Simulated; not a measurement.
C₃H₆SeSi, SMILES `CC1=C([SiH3])[Se]1`. The species carries charge 0 and has multiplicity 1. Geometry: relaxed with PBE0-D4/def2-TZVP.

```xyz
11

C     0.215   -1.996   -0.657
C    -0.116   -0.574   -0.713
C    -0.180    0.575   -0.155
Si   -0.022    1.860    1.139
Se   -0.844    0.627   -2.081
H    -0.674   -2.594   -0.868
H     0.608   -2.263    0.327
H     0.959   -2.235   -1.421
H    -1.363    2.431    1.410
H     0.885    2.924    0.646
H     0.533    1.244    2.373
```

**Question.** What is the dipole moment at PBE/def2-TZVPP? (Estimate.)

**Answer.** Computed: 2.59 D, with components (0.94, -1.77, 1.63) D in this frame, pointing from negative to positive charge.

**Question.** And with r2SCAN, B3LYP, ωB97M-V? (Estimate.)

**Answer.** Computed: r2SCAN 2.80 D, B3LYP 2.65 D, ωB97M-V 2.68 D.

**Question.** Give the Mulliken charges with PBE, r2SCAN, B3LYP in def2-TZVPP. (An estimate is asked.)

**Answer.** The program gave:
| atom | PBE | r2SCAN | B3LYP |
| --- | --- | --- | --- |
| C1 | -0.20 | -0.11 | -0.20 |
| C2 | -0.01 | -0.02 | 0.00 |
| C3 | -0.08 | -0.12 | -0.13 |
| Si4 | 0.25 | 0.38 | 0.32 |
| Se5 | -0.16 | -0.16 | -0.15 |
| H6 | 0.11 | 0.08 | 0.11 |
| H7 | 0.10 | 0.07 | 0.10 |
| H8 | 0.11 | 0.08 | 0.11 |
| H9 | -0.04 | -0.05 | -0.05 |
| H10 | -0.04 | -0.05 | -0.05 |
| H11 | -0.05 | -0.07 | -0.06 |

B3LYP here is the variant with VWN-RPA as its local correlation; programs differ in this.

Wall times of runs on this molecule (11 atoms): PBE0-D4/def2-TZVPP single point, 3.1 s; wB97M-V/def2-TZVPP single point, 9.5 s; PBE0-D4/def2-TZVP relaxation, 62 s. They ran on 4 threads of Intel Xeon Platinum 8488C. The hosts were shared, so the times are rough. The program was a development build.
